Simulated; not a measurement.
Computed with an electronic-structure code on PBE0-D4/def2-TZVP structures; ΔE is electronic, products minus reactants. CBS: MP2 limit from def2 TZ/QZ plus the TZ coupled-cluster correction, frozen cores. Functionals use def2-TZVPP. B3LYP here is the variant with VWN-RPA as its local correlation; programs differ in this. Elements past krypton have def2 core potentials. For Sn, V outer-core shells are correlated without core-valence functions, which leaves a few kJ/mol of doubt a bond. Scalar relativity is left out up to krypton. Each species was taken in one conformer, which may not be the lowest.

Reaction (redistribution): `[CH3][V]([NH2])(=[O])[OH]` + `C[O][Sn]([OH])([F])[F]` → `C[O][V]([CH3])([NH2])=[O]` + `[OH][Sn]([OH])([F])[F]`

`[CH3][V]([NH2])(=[O])[OH]`:

Cartesian coordinates in Å:
```
C 1.324 -0.485 -0.673
V -0.175 0.465 0.291
N -1.714 -0.155 -0.458
O 0.000 1.966 -0.091
O 0.017 0.090 2.006
H 1.275 -0.283 -1.744
H 1.230 -1.558 -0.487
H 2.271 -0.117 -0.269
H -2.308 0.369 -1.083
H -2.146 -1.024 -0.178
H 0.226 0.732 2.687
```

`C[O][Sn]([OH])([F])[F]`:

```xyz
10

C    -0.022   -0.929   -1.507
O    -0.926   -0.124   -0.766
Sn   -0.343    0.821    0.801
O     0.552   -0.336    2.061
F     0.841    2.251    0.388
F    -1.873    1.633    1.556
H    -0.607   -1.428   -2.282
H     0.754   -0.329   -1.993
H     0.455   -1.695   -0.887
H     1.170    0.136    2.629
```

`C[O][V]([CH3])([NH2])=[O]`:

Z-matrix (Å, degrees):
```
C
V 1 2.876
O 1 1.399 2 27.6
H 1 1.094 2 118.6 3 77.7
H 1 1.094 2 123.7 3 -65.3
H 1 1.098 2 85.3 3 -174.0
N 2 1.822 1 100.2 3 -143.5
C 2 2.023 1 98.4 3 108.8
O 2 1.559 1 134.3 3 -13.3
H 7 1.009 2 124.7 1 145.9
H 7 1.011 2 124.1 1 -30.1
H 8 1.091 2 110.2 1 161.6
H 8 1.094 2 109.1 1 41.0
H 8 1.093 2 108.1 1 -78.4
```

`[OH][Sn]([OH])([F])[F]`:

Cartesian coordinates in Å:
```
O 0.702 1.363 0.994
Sn -0.123 0.037 -0.126
O 0.527 -1.729 0.266
F -2.012 0.003 0.063
F 0.192 0.539 -1.930
H 0.881 2.181 0.520
H -0.166 -2.394 0.212
```

```json
{"level": "r2SCAN0-D4", "ΔE (kJ/mol)": "-1.1"}
{"level": "B3LYP", "ΔE (kJ/mol)": "0.0"}
{"level": "RPA@PBE/def2-TZVPP", "ΔE (kJ/mol)": "0.3"}
{"level": "MP2/def2-QZVPP", "ΔE (kJ/mol)": "-3.6"}
```

Task: What does CCSD(T)/CBS give? (Best estimate.)

Result: the program gave: +0.2 kJ/mol. The listed levels differ from it by -1.3, -0.2, 0.1, -3.8 kJ/mol.

Largest T1 diagnostic among the species: 0.032, so the coupled-cluster value is less sure than usual.

Leaving LDA and LC-ωPBE aside and taking each functional with its dispersion term where it has one, the values, not all of them listed here, spread over 4.9 kJ/mol, from B97M-V to BHLYP-D4. At CCSD(T), def2-SVP lies −4.0 kJ/mol from the extrapolated value and def2-TZVPP −0.4 kJ/mol. In def2-TZVPP, CCSD(T) changes the Hartree–Fock value by −4.1 kJ/mol (the triples alone add −1.5 kJ/mol) and MP2 changes it by −7.6 kJ/mol.

CCSD(T)/CBS has its own doubt, a few kJ/mol and more with outer-core shells, so smaller differences from it don't rank the levels.

Wall times of runs on species here (7 to 14 atoms): LC-wPBE/def2-TZVPP single point (4 runs), 1.6 to 26 s each on 2 to 4 threads, plus one NVIDIA H100 GPU for one of the runs; PBE0-D4/def2-TZVPP single point (4 runs), 1.4 to 8.5 s each on 2 to 4 threads, plus one NVIDIA H100 GPU for one of the runs; CCSD(T)/def2-SVP single point (4 runs), 3.4 to 17 s each on 2 to 4 threads, plus one NVIDIA H100 GPU for 2 of the runs; MP2/def2-QZVPP single point (4 runs), 4.2 to 38 s each on 2 to 4 threads, plus one NVIDIA H100 GPU for 2 of the runs; PBE0-D4/def2-TZVP relaxation (4 runs), 20 to 36 s each on 2 to 4 threads, plus one NVIDIA H100 GPU for 2 of the runs; PBE0-D4/def2-TZVP vibrational analysis (4 runs), 58 s to 3.5 min each on 2 to 4 threads, plus one NVIDIA H100 GPU for 2 of the runs. They ran on various AMD EPYC, Arm Neoverse and Intel Xeon processors (where recorded). Some hosts and some GPUs were shared, so the times are rough. The program was a development build.
